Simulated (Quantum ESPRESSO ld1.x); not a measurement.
P5+, 10 electrons, occupied as [Ne]. Method: non-relativistic Kohn-Sham, LDA (Slater exchange, Perdew-Wang correlation), spin-polarised, spherical densities, point nucleus; computed with ld1.x of Quantum ESPRESSO 7.5.

Radial electron density D(r) = 4 pi r^2 rho(r):

r (bohr),D(r) (e/bohr)
0.008463,1.510
0.009466,1.834
0.01067,2.248
0.01194,2.708
0.01346,3.290
0.01505,3.924
0.01697,4.711
0.01899,5.550
0.02141,6.564
0.02394,7.615
0.027,8.840
0.0302,10.06
0.03405,11.41
0.03808,12.67
0.04259,13.88
0.04802,15.05
0.05372,15.95
0.06056,16.63
0.06774,16.94
0.07638,16.87
0.08543,16.44
0.09632,15.60
0.1077,14.57
0.1215,13.34
0.1359,12.24
0.1532,11.32
0.1713,10.87
0.1932,10.92
0.2161,11.47
0.2436,12.48
0.2725,13.63
0.3073,14.77
0.3437,15.47
0.3875,15.59
0.4334,14.97
0.4848,13.66
0.5466,11.64
0.6114,9.414
0.6893,6.967
0.771,4.880
0.8693,3.049
0.9723,1.795
1.096,0.9122
1.226,0.4335
1.383,0.1708
1.546,0.06226
1.744,0.01788
1.95,0.004694
2.199,0.0009102
2.459,0.0001586

D(r) has 2 maxima, at r = 0.0705, 0.372 bohr, and minima at 0.180 bohr, inside which lie 2.19 electrons.

The run behind this took 0.74 s on one thread (processor not recorded).
